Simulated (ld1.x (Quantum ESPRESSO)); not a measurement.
Cm (Z = 96): PAW pseudisation with LDA (PZ), scalar-relativistic reference atom.

| Item | Value |
| --- | --- |
| Element | Cm (Z = 96) |
| Generator | ld1.x (Quantum ESPRESSO) 7.5 |
| Type | PAW |
| Functional | LDA (PZ) |
| Relativity | scalar-relativistic |
| Frozen core | [Xe] 4f14 5d10 |
| Valence charge | 18 |
| Reference configuration | 5f7 6s2 6p6 6d1 7s2 7p0 |
| Partial waves | 6s (bound): rcut 1.75, rcutus 1.85 bohr; 7s (bound): rcut 1.75, rcutus 1.85 bohr; 6p (bound): rcut 2.60, rcutus 3.40 bohr; 7p (bound, empty): rcut 2.60, rcutus 3.40 bohr; 6d (bound): rcut 2.55, rcutus 2.85 bohr; 6d channel at 0.9 Ry: rcut 2.55, rcutus 2.85 bohr; 5f (bound): rcut 1.05, rcutus 1.15 bohr; 5f channel at 0.25 Ry: rcut 1.05, rcutus 1.15 bohr |
| Local potential | all-electron potential smoothed inside 2.45 bohr (lloc = -1) |
| Core correction | a·sin(br)/r model core, default radius (ld1.x builds one for every PAW set, though the input has nlcc=.false.) |
| Augmentation charge | BESSEL, radius 0.90 bohr |

Poles of the logarithmic derivatives, all-electron (AE) and pseudo (PS). p: poles at -1.9, 1.8 (AE) and -1.9, -1.2, 1.5 (PS) Ry. d: poles at 0.2, 3.7 (AE) and 0.2, 4.0 (PS) Ry. f: poles at -0.5, 2.4 (AE) and -0.5, 2.4 (PS) Ry. Test radius 3.69 bohr.

* Configuration tests: test run stopped at test 1 of 9 (negative rho)
* Lowest eigenvalue of the overlap operator: -6.43 (d channel); it is negative, so in a basis up to 400 Ry S is not positive definite and the file is unfit for use

The ghost test of this file was not conclusive. Its overlap operator is not positive definite in a basis up to 400 Ry (lowest eigenvalue s -6.40, p -0.59, d -6.43), so the file is unfit for use: the generalised eigenproblem breaks down once the basis is large enough, and its test numbers describe a broken file.

Timing: the calculation behind this took 3.3 s of wall time on one thread (processor not recorded).
